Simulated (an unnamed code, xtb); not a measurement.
One start, two levels: C2H8Si3, drawn as [SiH][SiH2]CC=[SiH2].

```xyz
13

Si     0.3297    -1.4664    -0.3632
C     -0.8644    -0.2587     0.4335
C     -0.3147     1.1378     0.4316
Si    -0.3091     2.0885    -0.9531
Si     2.2641    -1.4704     0.7555
H      0.5697    -1.0758    -1.7603
H     -0.2529    -2.8157    -0.3291
H     -1.0267    -0.5828     1.4826
H     -1.8405    -0.2923    -0.0954
H      0.0417     1.5709     1.3606
H     -0.8166     1.5421    -2.2205
H      0.2075     3.4639    -0.8980
H      2.0123    -1.8412     2.1558
```
Charge 0, spin multiplicity 1.

With GFN2-xTB (xtb 6.7.1) the first stationary point (minimum) lies 50.3 kJ/mol below the start; the intended bonds are there; point group C1.

### Question
What does PBE0/def2-TZVP, restricted as run in the unnamed code give from the same start?

### Answer
A different structure: the first stationary point (minimum) lies 265.8 kJ/mol below the start; it rearranges (formed C3–Si5, Si4–Si5), SMILES C1[SiH2][Si@H]2[SiH2][C@@H]12; point group C1.
Bonds (Å): Si1–C2 1.910, Si1–Si5 2.303, Si1–H6 1.489, Si1–H7 1.489, C2–C3 1.545, C2–H8 1.094, C2–H9 1.094, C3–Si4 1.880, C3–Si5 1.967, C3–H10 1.088, Si4–Si5 2.248, Si4–H11 1.485, Si4–H12 1.482, Si5–H13 1.487; angles (°): C2–Si1–Si5 79.9, C2–Si1–H6 118.7, C2–Si1–H7 111.8, Si5–Si1–H6 120.0, Si5–Si1–H7 116.8, H6–Si1–H7 107.7, Si1–C2–C3 101.6, Si1–C2–H8 107.2, Si1–C2–H9 116.2, C3–C2–H8 110.2, C3–C2–H9 114.2, H8–C2–H9 107.2, C2–C3–Si4 116.2, C2–C3–Si5 100.9 (the first ones only). PBE0: Another start of this set ends 59.7 kJ/mol lower at this level (C[Si]1=[SiH][SiH2]C1; Cs). Bonds are judged by distance (1.2 times the sum of covalent radii, 1.32 for bridging hydrogen, 1.5 where pieces are held stiffly; atoms across a flat four-ring of two O, N, S or halogen bridges, and doubly bridged s-block atoms, are not joined).
